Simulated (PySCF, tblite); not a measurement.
Isomers of C5H7N3S, one GFN2-xTB conformer each. Single-point energies are computed at PBE0/pcSseg-1 (PySCF, gas phase, no added dispersion term), electronic only.

```csv
SMILES,GFN2-xTB relative energy (kcal/mol)
CSc1cnc(C)nn1,6.9
C/C=N/c1sncc1N,0.0
CSc1cc(C)nnn1,19.2
CSc1ncc(C)nn1,7.4
C=Cn1ncc(SC)n1,13.5
```

Conformers: `[CH3:1][S:2][c:3]1[cH:4][n:5][c:6]([CH3:7])[n:8][n:9]1` with C1–S2–C3–C4 180°; `[CH3:1]/[CH:2]=[N:3]/[c:4]1[s:5][n:6][cH:7][c:8]1[NH2:9]` with C2–N3–C4–S5 4°; `[CH3:1][S:2][c:3]1[cH:4][c:5]([CH3:6])[n:7][n:8][n:9]1` with C1–S2–C3–C4 180°; `[CH3:1][S:2][c:3]1[n:4][cH:5][c:6]([CH3:7])[n:8][n:9]1` with C1–S2–C3–N4 180°; `[CH2:1]=[CH:2][n:3]1[n:4][cH:5][c:6]([S:7][CH3:8])[n:9]1` with C1–C2–N3–N4 180°, C5–C6–S7–C8 180°.

Task: What does PBE0/pcSseg-1 give for the same structures?

Result: 
```
        SMILES  PBE0/pcSseg-1 E (Eh)  PBE0/pcSseg-1 (kcal/mol)  GFN2-xTB (kcal/mol)  point group
C/C=N/c1sncc1N            -756.54551                       0.0                  0.0      near Cs
 CSc1cnc(C)nn1            -756.53546                       6.3                  6.9            –
 CSc1ncc(C)nn1            -756.53493                       6.6                  7.4           Cs
C=Cn1ncc(SC)n1            -756.52014                      15.9                 13.5           Cs
 CSc1cc(C)nnn1            -756.51089                      21.7                 19.2           Cs
```

Both levels put the same isomer lowest; measured from each level's own lowest isomer, the values differ by up to 2.5 kcal/mol (CSc1cc(C)nnn1: 19.2 against 21.7). As drawn, the lowest has a C=N bond and an N–H bond, which the highest lacks; the highest has an N–N linkage, which the lowest lacks. Neighbours under 2.5 kcal/mol apart (CSc1cnc(C)nn1 and CSc1ncc(C)nn1) can change places with a better method, another conformer or zero-point energy.

Task: Which frontier levels, dipoles and rotational constants go with these structures?

Result: 
```tsv
SMILES	HOMO (eV, PBE0/pcSseg-1)	LUMO (eV)	dipole (D)	A, B, C (MHz)
C/C=N/c1sncc1N	-5.96	-1.57	3.02	2445, 1041, 734.0
CSc1cnc(C)nn1	-6.80	-1.92	0.97	4200, 848.0, 711.8
CSc1ncc(C)nn1	-6.78	-1.92	1.64	4164, 859.3, 718.7
C=Cn1ncc(SC)n1	-6.30	-1.11	1.32	2855, 951.6, 717.0
CSc1cc(C)nnn1	-6.94	-1.72	3.73	3498, 904.6, 725.3
```

Task: What happens when harmonic zero-point energies from GFN2-xTB frequencies are added?

Result: 
```csv
SMILES,ZPE (kcal/mol),electronic (kcal/mol),with ZPE (kcal/mol)
C/C=N/c1sncc1N,73.5,0.0,0.0
CSc1cnc(C)nn1,73.0,6.3,5.8
CSc1ncc(C)nn1,73.2,6.6,6.3
C=Cn1ncc(SC)n1,73.7,15.9,16.1
CSc1cc(C)nnn1,72.9,21.7,21.1
```

The zero-point energies span 0.8 kcal/mol. The order is unchanged.

Wall time of the runs with 16 atoms in the input, where recorded: PBE0/pcSseg-1 NMR shielding in PySCF (5 runs), 25 s to 2 min each. They ran on one thread of various AMD EPYC, Arm Neoverse and Intel Xeon processors (where recorded). Some hosts were shared with other jobs.
